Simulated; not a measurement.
Reactions of AlH$_{5}$OSi$_{2}$, SMILES `[SiH3][SiH]1[O][AlH]1`.

Program: an electronic-structure code. Geometries: PBE0-D4/def2-TZVP. ΔE: electronic, gas phase. CCSD(T)/CBS is the MP2 limit (def2-TZVPP, def2-QZVPP) plus CCSD(T) − MP2 in def2-TZVPP, frozen cores. This one scheme is used for every species, atoms too. Functionals use def2-TZVPP. No spin–orbit coupling; open shells (•) take unrestricted orbitals. Spin–orbit coupling would lower the free atoms: a little for Al, O, Si. Elements past krypton have def2 core potentials. Bonds to Ge, Sn are less sure, by a few kJ/mol each and by 10 to 20 or more in all where they break to atoms, as the def2 sets lack core-valence functions. Scalar relativity is left out up to krypton. Each species was taken in one conformer, which may not be the lowest.

```
                                                                                     reaction  CCSD(T)/CBS(def2) (kcal/mol)
                                 `[SiH3][SiH]1[O][AlH]1` + H₂O → silanol + `[O]1[AlH][SiH2]1`                         -18.2
                                     `[SiH3][SiH]1[O][AlH]1` + H₂ → `[O]1[AlH][SiH2]1` + SiH₄                          -3.6
                                    `[SiH3][SiH]1[O][AlH]1` + CH₄ → `C[SiH]1[O][AlH]1` + SiH₄                           1.2
    `[SiH3][SiH]1[O][AlH]1` + `[NH2][SnH2][OH]` → `[OH][SnH2][NH][SiH3]` + `[O]1[AlH][SiH2]1`                             ?
                                           `[SiH3][SiH]1[O][AlH]1` → `[O]1[AlH][SiH2][SiH2]1`                             ?
                                      `[SiH3][SiH]1[O][AlH]1` → `[O]1[AlH][SiH2]1` + `[SiH2]`                          57.6
`[SiH3][SiH]1[O][AlH]1` + `[CH3][AlH][SiH3]` → `[CH3][Al]([SiH3])[SiH3]` + `[O]1[AlH][SiH2]1`                          -1.1
                                            `[SiH3][SiH]1[O][AlH]1` → Al• + 5 H• + O• + 2 Si•                         650.7
                         `[SiH3][SiH]1[O][AlH]1` + `OPS` → `OP([SiH3])S` + `[O]1[AlH][SiH2]1`                             ?
          `[SiH3][SiH]1[O][AlH]1` + `[OH][Ge][OH]` → `[OH][Ge][O][SiH3]` + `[O]1[AlH][SiH2]1`                         -24.3
```

Q: Fill in the missing values. (An estimate is asked.)

A: the program gave: `[SiH3][SiH]1[O][AlH]1` + `[NH2][SnH2][OH]` → `[OH][SnH2][NH][SiH3]` + `[O]1[AlH][SiH2]1`: -14.5 kcal/mol; `[SiH3][SiH]1[O][AlH]1` → `[O]1[AlH][SiH2][SiH2]1`: -30.5 kcal/mol; `[SiH3][SiH]1[O][AlH]1` + `OPS` → `OP([SiH3])S` + `[O]1[AlH][SiH2]1`: -0.9 kcal/mol.

Largest T1 diagnostic: 0.018, for Al•.

Wall-clock times of runs on species here (2 to 13 atoms): PBE0-D4/def2-TZVPP single point (18 runs), 0.05 to 5 s each on 2 to 4 threads, plus one NVIDIA H100 GPU for one of the runs; PBE0-D4/def2-TZVP relaxation (18 runs), 0.15 to 45 s each on 2 to 4 threads, plus one NVIDIA H100 GPU for one of the runs; MP2/def2-QZVPP single point (13 runs), 4.3 to 28 s each on 2 to 4 threads; PBE0-D4/def2-TZVP vibrational analysis (17 runs), 0.15 s to 2.9 min each on 2 to 4 threads, plus one NVIDIA H100 GPU for one of the runs. They ran on various AMD EPYC and Arm Neoverse processors (where recorded). Some hosts and some GPUs were shared, and the program was a development build.
